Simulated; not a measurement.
def2 core potentials replace the inner electrons of Sn. The geometry has C5v symmetry (within 0.05 Å) and had no frequency check at the DFT level, so a distortion to lower symmetry isn't ruled out.

Z-matrix (Å, degrees):
```
B
H 1 1.2185
B 1 1.7826 2 121.55
H 3 1.2189 1 121.17 2 0.00
B 3 1.7756 4 120.48 1 142.71
H 5 1.2203 3 118.36 4 -2.73
B 3 1.7757 4 120.48 5 74.60
H 7 1.2203 3 118.36 4 2.73
B 7 1.7756 8 118.36 3 -69.71
H 9 1.2189 7 120.48 8 -2.73
B 9 1.7756 10 120.48 7 74.61
H 11 1.2203 9 118.36 10 2.73
B 11 1.7757 12 118.36 9 -69.71
H 13 1.2189 11 120.48 12 -2.73
B 13 1.7756 14 120.48 11 74.60
H 15 1.2203 13 118.36 14 2.73
B 15 1.7757 16 118.36 13 -69.70
H 17 1.2189 15 120.48 16 -2.73
B 17 1.7757 18 120.49 15 74.59
H 19 1.2204 17 118.36 18 2.73
B 19 1.7757 20 118.36 17 -69.70
H 21 1.2189 19 120.49 20 -2.73
Sn 19 2.3838 20 111.23 17 145.15
```
Charge -2, spin multiplicity 1.

All values below come from frozen-core CCSD(T)/def2-SVPD // PBE0-D3(BJ)/def2-SVP.

```yaml
HF energy: -491.15412 Ha
MP2 correlation energy: -1.30138 Ha
```

Task: Estimate the CCSD correlation energy, the (T) correction, the total energy and the T1 diagnostic.

Result: 
```yaml
CCSD correlation energy: -1.34399 Ha
"(T) correction": -0.07707 Ha
CCSD(T) total energy: -492.57518 Ha
T1 diagnostic: 0.010
```
